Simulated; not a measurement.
Gas-phase electronic energies from the program, PBE0-D4/def2-TZVP geometries. CCSD(T)/CBS is the MP2 limit (def2-TZVPP, def2-QZVPP) plus CCSD(T) − MP2 in def2-TZVPP, frozen cores. This one scheme is used for every species. Functionals use def2-TZVPP. For Ga outer-core shells are correlated without core-valence functions, which leaves a few kJ/mol of doubt a bond. Scalar relativity is left out up to krypton.

Reaction (ligand exchange at a Ga–N bond): `C=[N][GaH2]` + `CNC` → `C[N](C)[GaH2]` + `C=N`

| level | ΔE (kcal/mol) |
| --- | --- |
| B2PLYP | -5.7 |
| r2SCAN | -5.2 |

(1) What does CCSD(T)/CBS give? (An estimate is asked.)

Largest T1 diagnostic among the species: 0.017.

Answers

(1) Computed: -7.6 kcal/mol. The listed levels differ from it by 1.9, 2.4 kcal/mol.

Leaving LDA and LC-ωPBE aside and taking each functional with its dispersion term where it has one, the values, not all of them listed here, spread over 0.8 kcal/mol, from revPBE-D4 to r2SCAN-D4. LDA lies −0.8 kcal/mol from PBE without D4. The D4 term adds −1.5 kcal/mol with B3LYP and −0.8 kcal/mol with PBE0; it sums over pairs of atoms, weighted by their polarisabilities, and B3LYP, whose exchange is more repulsive, gets the larger term.

B3LYP here is the variant with VWN-RPA as its local correlation; programs differ in this.

CCSD(T)/CBS has its own doubt, a few kJ/mol and more with outer-core shells, so smaller differences from it don't rank the levels.

Wall-clock times of runs on species here (5 to 12 atoms): revPBE-D4/def2-TZVPP single point (4 runs), 0.85 to 2.7 s each; LC-wPBE/def2-TZVPP single point (2 runs), 1.2 to 3 s each; PBE0-D4/def2-TZVP relaxation (4 runs), 8.5 to 25 s each; PBE0-D4/def2-TZVP vibrational analysis (4 runs), 11 s to 2.8 min each. They ran on 2 to 4 threads of Arm Neoverse V1 or Intel Xeon Platinum 8559C (where recorded). Some hosts were shared with other jobs. The program was a development build.
